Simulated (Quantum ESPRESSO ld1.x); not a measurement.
The numbers below are computed, except where a source is named.
Task: The californium ion Cf48+, configuration [Kr] 4d10 5s2 5p2 (not the ground configuration). Level of theory: scalar-relativistic Kohn-Sham, LDA (Slater exchange, Perdew-Wang correlation), spin-polarised, spherical densities, point nucleus; open shells are filled with parallel spins first (ld1.x of Quantum ESPRESSO 7.5). Some entries of the table are withheld. Estimate them.

orbital,occ.,eigenvalue (hartree),r(max) (bohr)
1s up,1,-5073.30,0.007190
1s down,1,-5073.25,0.007190
2s up,1,-1041.59,0.04364
2s down,1,-1041.57,0.04364
2p up,3,-859.591,0.03808
2p down,3,-859.556,0.03809
3s up,1,-331.067,0.1239
3s down,1,-331.034,0.1239
3p up,3,-281.096,0.1283
3p down,3,-281.061,0.1283
3d up,5,-242.786,0.1051
3d down,5,-242.753,0.1051
4s up,1,-141.512,0.2670
4s down,1,-141.456,0.2670
4p up,3,-123.860,0.2851
4p down,3,-123.798,0.2851
4d up,5,-108.819,0.2820
4d down,5,-108.754,0.2820
4f up,0,-95.3639,0.2317
4f down,0,-95.3038,0.2317
5s up,1,-76.5508,0.4932
5s down,1,-76.3054,0.4925
5p up,2,-69.0419,0.5290
5p down,0,-68.7810,0.5284
5d up,0,(1),0.5469
5d down,0,(2),0.5463
6s up,0,-48.0653,0.8019
6s down,0,-47.9076,0.8029

Result: 
(1) 5d up eigenvalue (hartree): -62.2347
(2) 5d down eigenvalue (hartree): -61.9748

Cost: the run behind this needed 0.91 s (wall time) on one thread (processor not recorded).
